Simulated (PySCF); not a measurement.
## Ionisation energy of Ra⁶⁸⁺ by level of theory

Ra⁶⁸⁺ [Ar] 3d2 [3d3/2^2, M_J = 2] → Ra⁶⁹⁺ [Ar] 3d1 [3d3/2^1, M_J = 3/2], as a difference of total energies. Calculation: PySCF 2.14, in an even-tempered Gaussian basis (15 s from 24 bohr⁻², ratio 2.8; 13 p from 31 bohr⁻², ratio 2.8; 8 d from 31 bohr⁻², ratio 2.8; 3 f from 97 bohr⁻², ratio 3); the two-component X2C-1e Hamiltonian. Correlated levels: [Ne] frozen; the 72 highest virtual spinors dropped. "Screened" scales the spin-orbit matrix elements by Boettger's factors to mimic the two-electron term; Breit and QED terms are absent.

| method | ionisation energy (eV) |
| --- | --- |
| GHF (spin-free) | 7989.2 |
| GMP2 (spin-free) | 7988.7 |
| GHF (screened spin-orbit) | 8085.3 |
| GMP2 (screened spin-orbit) | 8085.1 |

Breit and QED terms and the two-electron picture change are absent.

The spin-free rows relax to the high-spin LS determinant and lack the spin-orbit shift.

The labels give the starting determinants; with spin-orbit coupling the two ends relaxed to ⟨J²⟩ = 6.00, ⟨L²⟩ = 10.10, ⟨S²⟩ = 1.59 and ⟨J²⟩ = 3.75, ⟨L²⟩ = 6.13, ⟨S²⟩ = 0.88.

For comparison: 8080 ± 50 eV (theoretical estimate listed by NIST; NIST Atomic Spectra Database, ionization energies).
